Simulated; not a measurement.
Cf87+, configuration [Ne] 3s1.

Method: scalar-relativistic Kohn-Sham, BLYP, spin-polarised, spherical densities, finite nucleus; open shells are filled with parallel spins first (spin-orbit coupling, left out, can overturn this in heavy ions); Fermi nuclear charge, rms radius 5.84 fm (estimated from 0.836 A^(1/3) + 0.57 fm); computed with a radial shooting solver on a logarithmic mesh with Libxc functionals.

Energy parts (Ry):
total: -43034.1163
kinetic: 55681.6547
electron-nucleus: -100815.0819
Hartree: 2515.7022
exchange-correlation: -416.3912

Orbitals (lengths in bohr, moments of r in powers of bohr; <r^-3> diverges for s and p1/2; r(max) is where P^2 peaks):
1s up: occ. 1; eigenvalue (Ry) -10642.32; r(max) 0.007209; <r^4> 1.383e-07; <r> 0.01239
1s down: occ. 1; eigenvalue (Ry) -10641.77; r(max) 0.007209; <r^4> 1.383e-07; <r> 0.01239
2s up: occ. 1; eigenvalue (Ry) -2556.998; r(max) 0.04342; <r^4> 0.00001735; <r> 0.05139
2s down: occ. 1; eigenvalue (Ry) -2556.456; r(max) 0.04343; <r^4> 0.00001733; <r> 0.05138
2p up: occ. 3; eigenvalue (Ry) -2198.970; r(max) 0.03769; <r^4> 0.00001645; <r> 0.04854; <r^-3> 64430
2p down: occ. 3; eigenvalue (Ry) -2198.452; r(max) 0.03769; <r^4> 0.00001642; <r> 0.04853; <r^-3> 64450
3s up: occ. 1; eigenvalue (Ry) -1048.129; r(max) 0.1185; <r^4> 0.0004695; <r> 0.1249
3s down: occ. 0; eigenvalue (Ry) -1045.425; r(max) 0.1184; <r^4> 0.0004725; <r> 0.1250
3p up: occ. 0; eigenvalue (Ry) -944.9811; r(max) 0.1207; <r^4> 0.0005338; <r> 0.1272; <r^-3> 19380
3p down: occ. 0; eigenvalue (Ry) -942.4139; r(max) 0.1206; <r^4> 0.0005392; <r> 0.1274; <r^-3> 19370
4s up: occ. 0; eigenvalue (Ry) -561.1166; r(max) 0.2356; <r^4> 0.005152; <r> 0.2328

The highest occupied level is 3s up at -14260.5 eV. The density falls to 0.001 e/bohr^3 at r = 0.37 bohr. The spin density at the nucleus is 215124 e/bohr^3 (1s 586, 2s -37, 3s 214575).

Run time: the calculation behind this took 0.1 s on one thread (processor not recorded).
